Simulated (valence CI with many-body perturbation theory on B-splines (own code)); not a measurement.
**At²⁰⁺: one-electron terms**

Computed by valence CI with perturbative core correlation (CI+MBPT): five valence electrons over a frozen Dirac-Fock core [Kr] 4d10 4f14, a basis of 9 s, 9 p, 8 d, 6 f, 3 g, 1 h functions for each j, with the one-electron correlation potential Σ1, the two-electron term Σ2, the three-electron term Σ3, Breit, model QED; selected CI, second order for the rest (own B-spline code, finite nucleus).

No measured levels were compared; by estimate levels hold to about 250 cm⁻¹ or 0.2 % of their energy and the worst to 1 %, as in measured heavy ions of charge 2 to 7. The list stops below the first excitations out of the core.

These are the spectroscopic orbitals of the CI (the correlating ones are not listed), shaped by the core and the other valence electrons. h is the expectation value of the core's Dirac-Fock operator, without the valence repulsion; Σ1 is computed up to l = 3 at one energy for each symmetry, that of its lowest orbital but kept below the first core excitation, so for empty shells it is not the orbital's own correlation shift; Breit and QED include the response of the core.

| Orbital | h (hartree) | Σ1 (cm⁻¹) | Breit (cm⁻¹) | QED (cm⁻¹) | ⟨r⟩ (bohr) |
| --- | --- | --- | --- | --- | --- |
| 5s1/2 | -26.744 | -23543 | 4594 | 3921 | 0.7425 |
| 6s1/2 | -15.713 | -7157 | 1895 | 1608 | 1.281 |
| 7s1/2 | -10.387 | -3244 | 952 | 818 | 1.966 |
| 8s1/2 | -7.3879 | -1795 | 557 | 479 | 2.788 |
| 5p1/2 | -24.753 | -22406 | 6935 | 299 | 0.7687 |
| 6p1/2 | -14.751 | -6851 | 2851 | 121 | 1.337 |
| 7p1/2 | -9.8566 | -3210 | 1475 | 63.3 | 2.042 |
| 8p1/2 | -7.0642 | -1806 | 877 | 37.6 | 2.888 |
| 5p3/2 | -23.21 | -17809 | 3556 | 535 | 0.8245 |
| 6p3/2 | -14.052 | -5806 | 1518 | 227 | 1.408 |
| 7p3/2 | -9.475 | -2794 | 904 | 121 | 2.128 |
| 8p3/2 | -6.8323 | -1596 | 543 | 72.8 | 2.989 |
| 5d3/2 | -20.064 | -13849 | 2280 | -153 | 0.8881 |
| 6d3/2 | -12.5 | -4926 | 1024 | -68.7 | 1.524 |
| 7d3/2 | -8.5989 | -2523 | 573 | -38.4 | 2.288 |
| 5d5/2 | -19.776 | -13032 | 1403 | -23.4 | 0.9040 |
| 6d5/2 | -12.362 | -4715 | 632 | -10.9 | 1.542 |
| 7d5/2 | -8.5208 | -2427 | 362 | -6.1 | 2.310 |
| 5f5/2 | -15.979 | -8510 | 386 | -100 | 1.028 |
| 6f5/2 | -10.489 | -3796 | 214 | -52.1 | 1.728 |
| 5f7/2 | -15.912 | -8312 | 53.8 | -60.8 | 1.034 |
| 6f7/2 | -10.455 | -3720 | 30.8 | -32.1 | 1.735 |
| 5g7/2 | -12.701 |  | 29.1 | -3.4 | 1.186 |
| 5g9/2 | -12.7 |  | -30.5 | 1.5 | 1.186 |

Among the shells of the start configuration 5s2 5p3, Σ1 is largest in size for 5s1/2, where it is 0.40 % of h.

Lowest root of each symmetry, sizes in configuration state functions:

```
  J  Parity  Roots  Reference  Variational  Second order  Change by selected CI (cm⁻¹)  Change by second order (cm⁻¹)
3/2    even      2         93        28983        602622                        -11502                            -33
5/2    even      1        103        25461        557500                         -8218                            -55
1/2     odd      1         35        11037        272915                        -10642                            -30
3/2     odd      3         55        21275        680966                         -9644                            -29
5/2     odd      1         49        16694        650390                         -9746                            -47
```

Run time: the run behind this took 3.2 min (wall time) on one thread of Arm Neoverse N1. The host was shared with other jobs.
